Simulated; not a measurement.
Ga(NMe3)2H3 (C₆H₂₁GaN₂), relaxed as a singlet with RKS PBE-D4/def2-SVP, starting from the GFN1-xTB geometry. Force threshold 0.03 eV/Å.

Start:

```tsv
atom	x (Å)	y (Å)	z (Å)
Ga1	-0.003	-0.003	0.001
N2	0.496	1.470	-1.945
C3	1.156	2.705	-1.495
C4	1.387	0.786	-2.893
C5	-0.743	1.834	-2.648
H6	1.373	3.368	-2.340
H7	2.087	2.445	-0.990
H8	0.501	3.220	-0.792
H9	2.309	0.512	-2.380
H10	0.896	-0.119	-3.250
H11	1.624	1.431	-3.748
H12	-1.235	0.925	-2.994
H13	-1.404	2.356	-1.956
H14	-0.533	2.483	-3.506
N15	-0.496	-1.471	1.943
C16	-0.192	-0.776	3.202
C17	-1.917	-1.851	1.953
C18	0.312	-2.698	1.880
H19	-0.393	-1.419	4.066
H20	-0.806	0.122	3.269
H21	0.860	-0.489	3.203
H22	-2.526	-0.947	2.000
H23	-2.147	-2.388	1.033
H24	-2.148	-2.489	2.813
H25	0.092	-3.221	0.949
H26	1.368	-2.427	1.896
H27	0.094	-3.358	2.727
H28	-0.958	1.079	0.573
H29	1.499	0.009	0.391
H30	-0.551	-1.089	-0.963
```

| step | energy (eV) | largest force component (eV/Å) | SCF passes |
| --- | --- | --- | --- |
| 1 | -61887.8176 | 0.692 | 20 |
| 2 | -61888.0883 | 0.388 | 19 |
| 3 | -61888.1185 | 0.166 | 18 |
| 4 | -61888.1205 | 0.029 | 19 |

Force components are those of the run's own axes.

End:

Cartesian coordinates in Å:
```
Ga 0.0009 -0.0019 -0.0011
N 0.4700 1.3929 -1.8397
C 1.1110 2.6022 -1.3187
C 1.3658 0.6528 -2.7310
C -0.8035 1.7007 -2.4943
H 1.3665 3.3237 -2.1328
H 2.0379 2.3242 -0.7800
H 0.4306 3.0988 -0.5994
H 2.2886 0.3804 -2.1821
H 0.8703 -0.2825 -3.0569
H 1.6442 1.2498 -3.6337
H -1.2892 0.7587 -2.8163
H -1.4754 2.2053 -1.7727
H -0.6666 2.3606 -3.3856
N -0.4712 -1.3927 1.8394
C -0.1334 -0.6433 3.0515
C -1.8983 -1.7185 1.7906
C 0.3576 -2.5925 1.7027
H -0.3234 -1.2389 3.9777
H -0.7369 0.2846 3.0903
H 0.9363 -0.3574 3.0215
H -2.4908 -0.7833 1.8291
H -2.1260 -2.2314 0.8359
H -2.2059 -2.3773 2.6392
H 0.1213 -3.0961 0.7448
H 1.4260 -2.3013 1.6844
H 0.1917 -3.3125 2.5410
H -0.9892 1.1148 0.5913
H 1.5552 0.0073 0.4023
H -0.5639 -1.1274 -0.9975
```

By distances, no bond broke or formed. The bond that changes most is Ga1–N2, from 2.49 to 2.35 Å (atoms count from 1).

No frequencies were taken in this run, so the end may be a saddle point.

Run time 15 s (4 threads of Arm Neoverse V2 on a shared host).
